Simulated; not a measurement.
Isolated molecules relaxed with PBE0-D4/def2-TZVP; ΔE leaves out vibrations. CCSD(T)/CBS is the MP2 limit (def2-TZVPP, def2-QZVPP) plus CCSD(T) − MP2 in def2-TZVPP, frozen cores. This one scheme is used for every species. DFT in def2-TZVPP. B3LYP here is the variant with VWN-RPA as its local correlation; programs differ in this. For Ge, Se outer-core shells are correlated without core-valence functions, which leaves a few kJ/mol of doubt a bond. Scalar relativity is left out up to krypton. One conformer a species, not always the lowest.

`[SeH][CH]1[CH2][GeH2]1` + H₂ → `[CH2]1[CH2][GeH2]1` + H₂Se  (hydrogenolysis of a C–Se bond)

```csv
level,ΔE (kJ/mol),difference from CCSD(T)/CBS
PBE-D4,-57.2,1.0
r2SCAN-D4,-62.2,-4.0
PBE0-D4,-62.8,-4.6
B3LYP-D4,-62.0,-3.8
ωB97X-V,-64.2,-6.0
ωB97M-V,-64.0,-5.8
B2PLYP,-66.0,-7.8
PBE,-65.0,-6.8
r2SCAN,-64.0,-5.8
PBE0,-69.6,-11.4
B3LYP,-74.8,-16.6
HF/def2-TZVPP,-88.3,-30.1
MP2/def2-TZVPP,-49.1,9.1
SCS-MP2/def2-TZVPP,-55.6,2.6
CCSD/def2-TZVPP,-66.6,-8.4
CCSD(T)/def2-TZVPP,-60.1,-1.9
HF/def2-QZVPP,-88.4,-30.2
MP2/def2-QZVPP,-48.1,10.1
SCS-MP2/def2-QZVPP,-54.6,3.6
HF/CBS(def2),-88.4,-30.2
MP2/CBS(def2),-47.2,11.0
CCSD/CBS(def2),-64.7,-6.5
CCSD(T)/CBS,-58.2,0
```

Largest T1 diagnostic among the species: 0.011.

The D4 term adds +12.8 kJ/mol with B3LYP and +6.8 kJ/mol with PBE0; it sums over pairs of atoms, weighted by their polarisabilities, and B3LYP, whose exchange is more repulsive, gets the larger term. In def2-TZVPP, CCSD(T) changes the Hartree–Fock value by +28.2 kJ/mol (the triples alone add +6.5 kJ/mol) and MP2 changes it by +39.2 kJ/mol.

CCSD(T)/CBS has its own doubt, a few kJ/mol and more with outer-core shells, so smaller differences from it don't rank the levels.

Wall-clock times of runs on species here (2 to 10 atoms): PBE-D4/def2-TZVPP single point (4 runs), 0.1 to 3 s each; r2SCAN-D4/def2-TZVPP single point (4 runs), 0.2 to 6.5 s each; wB97X-V/def2-TZVPP single point (4 runs), 0.15 to 11 s each; CCSD(T)/def2-TZVPP single point (4 runs), 0.1 s to 4.5 min each. They ran on 2 to 4 threads of AMD EPYC 7R13 or Arm Neoverse V1 (where recorded). Some hosts were shared, and the program was a development build.
